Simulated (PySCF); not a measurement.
**Structure from NMR data**

The spectra below were simulated for a compound C5H6O2.

¹H NMR (600 MHz, computed): δ 7.37 (d, J = 2.3 Hz, 1H), 6.47 (dd, J = 3.6, 2.3 Hz, 1H), 6.31 (d, J = 3.6 Hz, 1H), 4.55 (s, 2H), 0.55 (br s, 1H).

¹³C{¹H} NMR (computed): δ 159.2 (C), 145.9 (CH), 116.2 (CH), 111.7 (CH), 60.1 (CH2).

PySCF 2.14.0 with density-fitted response routines calculation with PBE0-D3(BJ)/def2-SVP geometry, J: B3LYP/pcJ-1 (without the spin–dipole term) and NMR shieldings at PBE0/pcSseg-1/GIAO; single conformer, isolated molecule, relativity neglected, rapidly exchanging positions averaged.

Chemical shifts δ = σref − σ; ¹H (σ = 31.27 ppm) and ¹³C (σ = 184.41 ppm) against TMS, all at this level.

**Question.** What is the structure?

**Answer.** 
- Rings plus π bonds: 3 (1 ring in the answer).
- 5 carbon signals for 5 carbons: no two carbons are equivalent.
- Carbon types of the structure: 1 × C, 3 × CH, 1 × CH2, leaving 1 H on heteroatoms.
- δC 159.2: substituted aromatic carbon next to the ring oxygen.
- δC 145.9: aromatic CH next to the ring oxygen.
- δC 116.2, 111.7: aromatic CH.
- δC 60.1: sp3 CH2 bonded to O, on an aromatic ring; pulled downfield by the heteroatom.
- δH 7.37: hydrogen on an aromatic CH next to the ring oxygen; the ring current deshields protons in the ring plane.
- δH 6.47, 6.31: hydrogen on an aromatic CH; ring-current deshielding.
- δH 4.55: hydrogen on an sp3 CH2 bonded to O, on an aromatic ring; its carbon carries O, hence the downfield position.
- The protons at 6.31 and 6.47 share a coupling of 3.6 Hz (vicinal, an ortho-type coupling).

Structure: `OCc1ccco1`.

This is the structure that produced the data.

Exchangeable OH/NH protons stand at their gas-phase positions; hydrogen bonding in a real sample shifts them, mostly to higher δ. Splittings below 1 Hz are ignored in the labels, and close J values are merged. Unscaled 3J(H,H) at this level run about 9 % above measured values. Shifts are as computed. Against solution values, carbons near 30 ppm lie about +2 ppm off and those near 130 ppm about +4 ppm. Of 246 compounds with measured shifts, 49 miss one by over three times the rms of a fit or turn the order of signals round; such compounds aren't used in these exercises. Couplings to exchangeable protons are dropped.

Wall time of the runs with 13 atoms in the input: PBE0/pcSseg-1 NMR shielding, 11 s; B3LYP/pcJ-1 indirect spin-spin coupling, 22 s. They ran on one thread (processor not recorded). The times give a sense of scale, and aren't a controlled comparison.
